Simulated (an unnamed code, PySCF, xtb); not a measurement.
Reaction 2 R1 + R2 + 3 R3 → 5 P1 + P2, each structure at its B3LYP-D3(BJ)/def2-TZVP stationary point, reached from a drawn start (curvature not checked).
P1: H2 (SMILES [H][H]), charge 0, multiplicity 1.
R1, H2O (SMILES O) (charge 0, multiplicity 1, Z-matrix in Å and degrees):
```
O
H 1 0.9627
H 1 0.9627 2 105.24
```
R2, HF (SMILES F) (charge 0, multiplicity 1):
```xyz
2

F      0.000     0.000     0.462
H      0.000     0.000    -0.462
```
R3: SiH4 (SMILES [SiH4]), charge 0, multiplicity 1.
P2: FH7O2Si3 (SMILES F[SiH](O[SiH3])O[SiH3]), charge 0, multiplicity 1.

```tsv
level	reaction energy (kcal/mol)	minus CCSD(T)/cc-pV(T+d)Z
GFN1-xTB	-155.11	-42.15
GFN2-xTB	-110.47	2.49
HF/cc-pV(T+d)Z	-111.09	1.86
HF/cc-pV(Q+d)Z	-111.82	1.13
SVWN5/def2-TZVPP	-101.88	11.08
PBE/def2-TZVPP	-96.97	15.99
PBE-D3(BJ)/def2-TZVPP	-100.19	12.76
PBE-D4/def2-TZVPP	-101.56	11.39
BLYP/def2-TZVPP	-103.59	9.36
BLYP-D3(BJ)/def2-TZVPP	-110.78	2.18
BLYP-D4/def2-TZVPP	-112.83	0.13
revPBE/def2-TZVPP	-93.80	19.16
revPBE-D3(BJ)/def2-TZVPP	-100.26	12.70
revPBE-D4/def2-TZVPP	-103.88	9.07
r2SCAN/def2-TZVPP	-113.88	-0.92
r2SCAN-D3(BJ)/def2-TZVPP	-115.10	-2.15
r2SCAN-D4/def2-TZVPP	-115.18	-2.22
B97M-V/def2-TZVPP	-111.86	1.10
B3LYP-D4/def2-TZVPP	-112.90	0.05
PBE0/def2-TZVPP	-98.55	14.40
PBE0-D3(BJ)/def2-TZVPP	-101.84	11.12
BHLYP/def2-TZVPP	-109.62	3.34
BHLYP-D3(BJ)/def2-TZVPP	-114.92	-1.96
M06-2X/def2-TZVPP	-123.45	-10.49
CAM-B3LYP/def2-TZVPP	-109.32	3.63
CAM-B3LYP-D3(BJ)/def2-TZVPP	-112.99	-0.03
CAM-B3LYP-D4/def2-TZVPP	-113.67	-0.71
wB97M-V/def2-TZVPP	-111.58	1.38
B2PLYP/def2-TZVPP	-110.94	2.01
B2PLYP-D3(BJ)/def2-TZVPP	-114.28	-1.32
B2PLYP-D4/def2-TZVPP	-114.25	-1.29
MP2/cc-pV(T+d)Z	-120.90	-7.94
MP2/cc-pV(Q+d)Z	-120.98	-8.02
SCS-MP2/cc-pV(D+d)Z	-96.16	16.80
SCS-MP2/cc-pV(T+d)Z	-118.57	-5.62
SCS-MP2/cc-pV(Q+d)Z	-118.56	-5.61
CCSD/cc-pV(D+d)Z	-86.94	26.01
CCSD/cc-pV(T+d)Z	-111.07	1.89
CCSD(T)/cc-pV(D+d)Z	-88.66	24.29
CCSD(T)/cc-pV(T+d)Z	-112.96	0.00
```

 The comparison column counts from a level with limits of its own.

P less R. No zero-point or thermal terms. One arrangement of each flexible species, with no search for the lowest.

Cores are frozen in the correlated methods.

Run with the unnamed code (Gaussian orbitals); PySCF for M06-2X and the D3/D4 terms; xtb for the GFN methods. All values are computed, each at the level named.

The unnamed code is a program for electronic structure.
